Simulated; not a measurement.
The first iterations of a band of CH$_{4}$BClS (8 atoms, charge 0, multiplicity 1).

The calculation used RKS r2SCAN-D4/6-31G*.

```json
{
  "movable images": "5",
  "climbing image": "yes",
  "spring": "5.0 eV/Å²",
  "optimiser": "quadratic models (default)",
  "start path": "IDPP",
  "force threshold": "0.05 eV/Å",
  "iteration limit": "57",
  "end points": "relaxed"
}
```

Image 0:

```xyz
8
Properties=species:S:1:pos:R:3
S 0.159 1.285 -1.308
C -0.380 0.069 -0.050
B 0.848 -0.668 0.581
Cl 0.547 -1.903 1.798
H -1.069 1.733 -1.644
H -1.057 -0.678 -0.488
H -0.944 0.561 0.756
H 1.989 -0.456 0.299
```

Image 6:

```xyz
8
Properties=species:S:1:pos:R:3
S 0.111 1.220 -1.307
C -0.417 0.047 -0.011
B 0.729 -0.751 0.686
Cl 2.418 -0.558 0.273
H -1.127 1.659 -1.616
H -1.118 -0.699 -0.418
H -0.971 0.566 0.788
H 0.467 -1.539 1.548
```

| iteration | highest image above the first end (eV) | largest band force component (eV/Å) |
| --- | --- | --- |
| 1 | 0.155 | 1.236 |
| 2 | 0.076 | 0.460 |

**Question.** Does the band converge within its limit, and where does its top end?

**Answer.** It converged. It ended after 8 iterations with the highest image 0.061 eV above the first end. A vibrational analysis at the climbing image gives one clearly imaginary mode, 153i cm⁻¹: a first-order saddle point.

The run took 3.3 min on 1 thread of Arm Neoverse V1, on a shared host, peak memory 0.25 GiB.
